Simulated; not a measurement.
A set of 12 reactions (ligand exchange), with CCSD(T)/CBS values in kJ/mol:

```tsv
reaction	ΔE
`N[Si](O)([SiH3])Cl` + `N[SiH2]F` → `F[SiH2]N[SiH3]` + `N[SiH](O)Cl`	-62.8
`C#[C][GeH]([F])[F]` + CH₃OH → `C[O][GeH]([F])[F]` + `C#C`	-33.1
`[CH3][W]([CH3])(=[S])=[S]` + NH₃ → `[CH3][W]([NH2])(=[S])=[S]` + CH₄	-113.1
`CNB[SiH2]C` + `O[SiH3]` → `C[SiH2]BO[SiH3]` + CH₃NH₂	27.4
`[OH][Ge]([OH])([F])[SiH3]` + H–F → `[OH][Ge]([F])([F])[SiH3]` + H₂O	-27.9
`CB(C)SS` + NH₃ → `CB(C)N` + `SS`	-71.1
`[CH3][Zr]([OH])([OH])[F]` + H–F → `[OH][Zr]([OH])([F])[F]` + CH₄	-220.4
`C#[C][In]([SiH3])[Cl]` + H–F → `C#[C][In]([F])[Cl]` + SiH₄	-10.2
`C#[C][In]([SiH3])[Cl]` + `N[SiH](F)F` → `F[SiH](F)N[SiH3]` + `C#[C][InH][Cl]`	-13.5
`C[Si]1(N)CO1` + H–F → `N[Si]1(F)CO1` + CH₄	-142.4
`N[SiH2]CS` + H₂Se → `SC[SiH2][SeH]` + NH₃	-12.8
`F[CH2][GaH][SiH3]` + H–F → `[F][GaH][SiH3]` + `CF`	-124.7
```

Computed with an electronic-structure code on PBE0-D4/def2-TZVP structures; ΔE is electronic, products minus reactants. CCSD(T)/CBS is the MP2 limit (def2-TZVPP, def2-QZVPP) plus CCSD(T) − MP2 in def2-TZVPP, frozen cores. This one scheme is used for every species. Functionals use def2-TZVPP. B3LYP here is the variant with VWN-RPA as its local correlation; programs differ in this. Elements past krypton have def2 core potentials. For Ga, Ge, In, Se, W, Zr outer-core shells are correlated without core-valence functions, which leaves a few kJ/mol of doubt a bond. Scalar relativity is left out up to krypton. One conformer a species, not always the lowest. Close contacts that the SMILES don't draw, and that count in the energies: S···B 2.08 Å in `CB(C)SS`.

Give the mean, mean absolute and largest difference (level minus CCSD(T)/CBS, kJ/mol) for: r2SCAN-D4, ωB97X-V, r2SCAN, B3LYP, HF/def2-TZVPP, MP2/def2-TZVPP, SCS-MP2/def2-TZVPP, CCSD/def2-TZVPP, CCSD(T)/def2-TZVPP, HF/def2-QZVPP, MP2/def2-QZVPP, HF/CBS(def2), MP2/CBS(def2), CCSD/CBS(def2). (Best estimate.)

The program gave:
| level | mean | mean absolute | largest |
| --- | --- | --- | --- |
| r2SCAN-D4 | -2.5 | 5.4 | -15.9 |
| ωB97X-V | -4.9 | 6.7 | -16.2 |
| r2SCAN | -3.1 | 5.9 | -16.9 |
| B3LYP | -7.3 | 10.0 | -28.5 |
| HF/def2-TZVPP | -18.6 | 20.5 | -54.7 |
| MP2/def2-TZVPP | 0.5 | 3.7 | 14.2 |
| SCS-MP2/def2-TZVPP | -4.2 | 5.1 | -12.4 |
| CCSD/def2-TZVPP | -2.8 | 4.1 | -11.8 |
| CCSD(T)/def2-TZVPP | -0.7 | 1.7 | -4.6 |
| HF/def2-QZVPP | -19.7 | 21.8 | -56.1 |
| MP2/def2-QZVPP | 0.5 | 3.3 | 14.3 |
| HF/CBS(def2) | -19.9 | 22.0 | -56.3 |
| MP2/CBS(def2) | 1.2 | 3.2 | 15.2 |
| CCSD/CBS(def2) | -2.0 | 2.5 | -10.8 |

The largest T1 diagnostic in the set is 0.023, for `[CH3][W]([CH3])(=[S])=[S]` (customary mark 0.02).

CCSD(T)/CBS is a level of theory with its own doubt, and the functionals carry their triple-zeta basis error, so these figures describe this set and don't rank the functionals.

Wall times of runs on species here (2 to 15 atoms): PBE0-D4/def2-TZVPP single point (39 runs), 0.15 to 6.5 s each on 2 to 4 threads; r2SCAN-D4/def2-TZVPP single point (39 runs), 0.45 to 11 s each on 2 to 4 threads; CCSD(T)/def2-QZVPP single point (13 runs), 0.75 to 87 s each on 2 threads, plus one NVIDIA H100 GPU for 3 of the runs; MP2/def2-QZVPP single point (26 runs), 4.3 to 45 s each on 2 to 4 threads; CCSD(T)/def2-TZVPP single point (39 runs), 0.25 s to 9.4 min each on 2 to 4 threads, plus one NVIDIA H100 GPU for 3 of the runs; PBE0-D4/def2-TZVP vibrational analysis (37 runs), 0.8 s to 4.8 min each on 2 to 4 threads, plus one NVIDIA H100 GPU for one of the runs. They ran on various AMD EPYC, Arm Neoverse and Intel Xeon processors (where recorded). Some hosts and some GPUs were shared, so the times are rough. The program was a development build.
